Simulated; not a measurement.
One change: `C=[N][GeH]1[CH2][O]1` becomes `Cl[SiH2][GeH]1[CH2][O]1`.

PBE0-D4/def2-TZVP geometries, multiplicity 1. Each molecule was computed in one conformer, which needn't be the lowest.

Scalar relativity is left out up to krypton.

```
                                        property  `C=[N][GeH]1[CH2][O]1`
size of the dipole moment (B3LYP/def2-TZVPP) / D                    0.97
               LUMO energy (PBE/def2-TZVPP) / eV                   -2.25
         HOMO–LUMO gap (ωB97M-V/def2-TZVPP) / eV                   10.22
              LUMO energy (PBE0/def2-TZVPP) / eV                   -1.23
              HOMO energy (PBE0/def2-TZVPP) / eV                   -7.16
               HOMO energy (PBE/def2-TZVPP) / eV                   -5.98
```

Task: Give the same properties after the change, and the shifts. (Estimate.)

Result: The calculation gave: 
```
                                        property  `Cl[SiH2][GeH]1[CH2][O]1`  shift
size of the dipole moment (B3LYP/def2-TZVPP) / D                       2.44   1.47
               LUMO energy (PBE/def2-TZVPP) / eV                      -1.97   0.28
         HOMO–LUMO gap (ωB97M-V/def2-TZVPP) / eV                       9.90  -0.32
              LUMO energy (PBE0/def2-TZVPP) / eV                      -1.20   0.03
              HOMO energy (PBE0/def2-TZVPP) / eV                      -7.15   0.01
               HOMO energy (PBE/def2-TZVPP) / eV                      -6.06  -0.08
```

Dipoles are sizes alone; their direction can turn.

B3LYP here is the variant with VWN-RPA as its local correlation; programs differ in this.

Positive LUMOs are unbound, so they and the gaps depend on the basis.

Wall times of runs on species here (10 atoms): PBE0-D4/def2-TZVPP single point (2 runs), 2 to 3.7 s each; wB97M-V/def2-TZVPP single point (2 runs), 6.5 to 13 s each; PBE0-D4/def2-TZVP relaxation (2 runs), 28 to 65 s each. They ran on 4 threads of Arm Neoverse V2 or Intel Xeon Platinum 8488C. The hosts were shared with other jobs. The program was a development build.
